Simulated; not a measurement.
`C#[C][Hf]([F])([F])[F]` + H₂S → `[F][Hf]([F])([F])[SH]` + `C#C` at 700 K and 1 bar (ligand exchange at the Hf–C bond).

Computed with an electronic-structure code on PBE0-D4/def2-TZVP structures; ΔE is electronic, products minus reactants. CCSD(T)/CBS is the MP2 limit (def2-TZVPP, def2-QZVPP) plus CCSD(T) − MP2 in def2-TZVPP, frozen cores. This one scheme is used for every species. def2 core potentials past Kr. For Hf outer-core shells are correlated without core-valence functions, which leaves a few kJ/mol of doubt a bond. One conformer a species, not always the lowest.

```tsv
species	CCSD(T)/CBS energy (Eh)	H − E (kJ/mol)	S (J/(mol·K))
`C#[C][Hf]([F])([F])[F]`	-424.18412	138.1	483.0
H₂S	-398.97279	64.8	236.9
`[F][Hf]([F])([F])[SH]`	-745.95117	107.1	481.9
`C#C`	-77.22717	102.1	244.4
```

H − E and S are ideal-gas, rigid-rotor, harmonic terms from PBE0-D4/def2-TZVP, for one conformer and one mirror image of each species. 1 Eh = 2625.50 kJ/mol, R = 8.31446 J/(mol·K).

Question: By hand: ΔE, ΔH, ΔS and ΔG.

Answer: ΔE = (-745.95117) + (-77.22717) − (-424.18412) − (-398.97279) = -0.02143 Eh = -56.3 kJ/mol. Δ(H − E) = 107.1 + 102.1 − 138.1 − 64.8 = 6.3, so ΔH = -50.0 kJ/mol. ΔS = 481.9 + 244.4 − 483.0 − 236.9 = 6.4 J/(mol·K). ΔG = -50.0 − 700 × (6.4)/1000 = -54.5 kJ/mol.

Question: By hand: the equilibrium constant, and the temperature at which ΔG would vanish if ΔH and ΔS stayed fixed.

Answer: log₁₀ K = −ΔG/(RT ln 10) = 4.1. ΔH and −TΔS have one sign here, so there is no such temperature.

The number of gas molecules stays the same, so ΔS is small and ΔH decides. A doubt of 5 kJ/mol in ΔE shifts log₁₀ K by 0.4 here. Other conformers and mirror images would add mixing entropy, several J/(mol·K) or more a flexible species. Modes under 60 cm⁻¹, often nearly free rotors, make the harmonic entropy too high. These are equilibria of isolated gas molecules and say nothing of rates. Largest T1 diagnostic: 0.016 (customary marks: 0.02 for closed shells, 0.045 for open ones).

ΔS is within the doubt of such terms, so its sign, and with it that verdict, could turn.

Wall-clock times of runs on species here (3 to 7 atoms): PBE0-D4/def2-TZVPP single point (4 runs), 0.25 to 2.7 s each on 2 to 4 threads; PBE0-D4/def2-TZVP relaxation (4 runs), 0.6 to 23 s each on 2 to 4 threads; CCSD(T)/def2-QZVPP single point (2 runs), 8 to 10 s each on 2 threads; MP2/def2-QZVPP single point (2 runs), 6.5 to 13 s each on 4 threads; CCSD(T)/def2-TZVPP single point (4 runs), 0.3 s to 3.8 min each on 2 to 4 threads; PBE0-D4/def2-TZVP vibrational analysis (4 runs), 2.9 s to 1.7 min each on 2 to 4 threads. The processor was Arm Neoverse V1 (where recorded). Some hosts were shared, so the times are rough. The program was a development build.
